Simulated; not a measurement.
Results of a calculation; reference values are marked as such.
All-electron atom: Po XXXII in [Kr] 4d10 4f7 (the NIST ground configuration).

Level of theory: scalar-relativistic Kohn-Sham, LB94 model potential, spin-polarised, spherical densities, finite nucleus; open shells are filled with parallel spins first (spin-orbit coupling, left out, can overturn this in heavy ions); Fermi nuclear charge, rms radius 5.5628 fm (a radial shooting solver on a logarithmic mesh with Libxc functionals).

Energy parts (Ry):
| part | energy |
|---|---|
| kinetic | 49582.8598 |
| electron-nucleus | -104472.7080 |
| Hartree | 12202.5260 |
(The LB94 potential has no energy functional, so no total or exchange-correlation energy is given.)

Orbitals (lengths in bohr, moments of r in powers of bohr):
1s down: occ. 1; eigenvalue (Ry) -6952.705; <r^2> 0.0003347; <1/r> 105.3
1s up: occ. 1; eigenvalue (Ry) -6952.705; <r^2> 0.0003347; <1/r> 105.3
2s down: occ. 1; eigenvalue (Ry) -1321.648; <r^2> 0.005057; <1/r> 24.76
2s up: occ. 1; eigenvalue (Ry) -1321.626; <r^2> 0.005057; <1/r> 24.76
2p down: occ. 3; eigenvalue (Ry) -1139.978; <r^2> 0.004341; <1/r> 21.58
2p up: occ. 3; eigenvalue (Ry) -1139.960; <r^2> 0.004341; <1/r> 21.58
3s up: occ. 1; eigenvalue (Ry) -381.0377; <r^2> 0.03233; <1/r> 9.186
3s down: occ. 1; eigenvalue (Ry) -380.9751; <r^2> 0.03227; <1/r> 9.194
3p up: occ. 3; eigenvalue (Ry) -329.2304; <r^2> 0.03360; <1/r> 8.276
3p down: occ. 3; eigenvalue (Ry) -329.1402; <r^2> 0.03352; <1/r> 8.284
3d up: occ. 5; eigenvalue (Ry) -278.0146; <r^2> 0.02778; <1/r> 7.754
3d down: occ. 5; eigenvalue (Ry) -277.9658; <r^2> 0.02771; <1/r> 7.760
4s up: occ. 1; eigenvalue (Ry) -144.3221; <r^2> 0.1450; <1/r> 4.105
4s down: occ. 1; eigenvalue (Ry) -143.4713; <r^2> 0.1454; <1/r> 4.097
4p up: occ. 3; eigenvalue (Ry) -126.6659; <r^2> 0.1623; <1/r> 3.719
4p down: occ. 3; eigenvalue (Ry) -125.8598; <r^2> 0.1629; <1/r> 3.709
4d up: occ. 5; eigenvalue (Ry) -107.0730; <r^2> 0.1711; <1/r> 3.420
4d down: occ. 5; eigenvalue (Ry) -106.2883; <r^2> 0.1719; <1/r> 3.411
4f up: occ. 7; eigenvalue (Ry) -86.33944; <r^2> 0.1584; <1/r> 3.153
4f down: occ. 0; eigenvalue (Ry) -85.59162; <r^2> 0.1591; <1/r> 3.151

The highest occupied level is 4f up at -1174.7 eV. Summed over all electrons, <r^2> = 4.670 bohr^2, which gives a Langevin (diamagnetic) susceptibility term of -3.7 x 10^-6 cm^3/mol. The electron density at the nucleus is 3.487e+06 e/bohr^3 (large components only).

Time and hardware: the calculation behind this took 0.17 s of wall time on one thread (processor not recorded).
